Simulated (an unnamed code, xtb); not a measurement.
Two isomers of C5H3ClOSe

We compare X, `O=Cc1c[se]c(Cl)c1`, a singlet, with Y, `O=c1cc[se]cc1Cl`, a singlet. Both are isolated molecules in the gas phase, relaxed with B3LYP-D3(BJ)/def2-SVP; the shapes shown needn't be the lowest conformers.

X (Å):

```json
{"atom": "C", "x (Å)": "-0.8902", "y (Å)": "-0.8520", "z (Å)": "0.8030"}
{"atom": "C", "x (Å)": "0.3156", "y (Å)": "-1.3361", "z (Å)": "0.0966"}
{"atom": "C", "x (Å)": "0.2370", "y (Å)": "-1.9726", "z (Å)": "-1.1214"}
{"atom": "C", "x (Å)": "2.6231", "y (Å)": "-1.6971", "z (Å)": "-0.1852"}
{"atom": "C", "x (Å)": "1.6469", "y (Å)": "-1.1826", "z (Å)": "0.6185"}
{"atom": "Cl", "x (Å)": "4.3195", "y (Å)": "-1.6939", "z (Å)": "0.1159"}
{"atom": "O", "x (Å)": "-2.0209", "y (Å)": "-0.9673", "z (Å)": "0.3884"}
{"atom": "Se", "x (Å)": "1.9102", "y (Å)": "-2.4636", "z (Å)": "-1.7593"}
{"atom": "H", "x (Å)": "-0.6819", "y (Å)": "-0.3523", "z (Å)": "1.7845"}
{"atom": "H", "x (Å)": "-0.6822", "y (Å)": "-2.1775", "z (Å)": "-1.6688"}
{"atom": "H", "x (Å)": "1.8644", "y (Å)": "-0.6987", "z (Å)": "1.5721"}
```

Y (Å):

```xyz
11

C     0.1211   -1.1263    1.0137
C    -0.4370   -2.0525    0.0128
C     0.1375   -2.4842   -1.1293
C     2.2774   -0.8566   -0.3076
C     1.4868   -0.5864    0.7562
Cl    2.0822    0.4998    1.9791
O    -0.5137   -0.8186    2.0092
Se    1.8394   -1.9902   -1.7321
H    -1.4401   -2.4086    0.2663
H    -0.3791   -3.1773   -1.7985
H     3.2659   -0.3998   -0.3909
```

Runs give these differences E(Y) − E(X): GFN2-xTB +0.084 eV; HF/STO-3G +0.184 eV (at GFN2-xTB geometries); r2SCAN-D4/def2-SVP +0.013 eV (at GFN2-xTB geometries).

Estimate E(Y) − E(X) at the level CCSD(T)/def2-SVP + ΔMP2/def2-TZVPP.

Calculated at CCSD(T)/def2-SVP + ΔMP2/def2-TZVPP: E(Y) − E(X) = +0.112 eV, so structure X lies lower.

Level by level:

```json
{"level": "GFN2-xTB", "geometry": "GFN2-xTB", "E(Y) − E(X) (eV)": "+0.084", "departure from the last row (eV)": "−0.028", "job, with rough time for the two": "optimisation"}
{"level": "HF/STO-3G", "geometry": "GFN2-xTB", "E(Y) − E(X) (eV)": "+0.184", "departure from the last row (eV)": "+0.072", "job, with rough time for the two": "single point, 0.66 s"}
{"level": "r2SCAN-D4/def2-SVP", "geometry": "GFN2-xTB", "E(Y) − E(X) (eV)": "+0.013", "departure from the last row (eV)": "−0.099", "job, with rough time for the two": "single point, 4.7 s"}
{"level": "B3LYP-D3(BJ)/def2-SVP", "geometry": "B3LYP-D3(BJ)/def2-SVP", "E(Y) − E(X) (eV)": "+0.021", "departure from the last row (eV)": "−0.091", "job, with rough time for the two": "optimisation, 32 s"}
{"level": "HF/def2-SVP", "geometry": "B3LYP-D3(BJ)/def2-SVP", "E(Y) − E(X) (eV)": "+0.077", "departure from the last row (eV)": "−0.035", "job, with rough time for the two": "part of the CCSD(T) run"}
{"level": "MP2/def2-SVP", "geometry": "B3LYP-D3(BJ)/def2-SVP", "E(Y) − E(X) (eV)": "+0.279", "departure from the last row (eV)": "+0.167", "job, with rough time for the two": "part of the CCSD(T) run"}
{"level": "CCSD(T)/def2-SVP", "geometry": "B3LYP-D3(BJ)/def2-SVP", "E(Y) − E(X) (eV)": "+0.159", "departure from the last row (eV)": "+0.047", "job, with rough time for the two": "single point"}
{"level": "CCSD(T)/def2-SVP + ΔMP2/def2-TZVPP", "geometry": "B3LYP-D3(BJ)/def2-SVP", "E(Y) − E(X) (eV)": "+0.112", "departure from the last row (eV)": "", "job, with rough time for the two": "single point, 2.1 min"}
```

As drawn, Y has 1 C–C, 2 C=C, 2 C–Se in place of 3 C∷C, 2 C∷Se (∷ is an aromatic bond). Structure X has a 5-membered ring (with an aromatic ring), Y a 6-membered ring.

r2SCAN-D4/def2-SVP, B3LYP-D3(BJ)/def2-SVP find them nearly level. The largest departure from CCSD(T)/def2-SVP + ΔMP2/def2-TZVPP is that of MP2/def2-SVP, 0.167 eV. The last row adds to CCSD(T) the change of the MP2 difference between the two basis sets, here −0.047 eV.

With thermal terms from frequencies at re-optimised GFN2-xTB minima (ideal gas, soft modes damped towards free rotors, one conformer each, 298.15 K, 1 atm): on the last row, ΔE + ΔZPE = +0.124, ΔH = +0.117, ΔG = +0.136 eV.

The correlated steps freeze 20 core orbitals; the filled d shell of Se is correlated, in a basis made for valence electrons. Run with the unnamed code, xtb 6.7.1; the last row on 4 threads of Arm Neoverse V1 on a shared host.
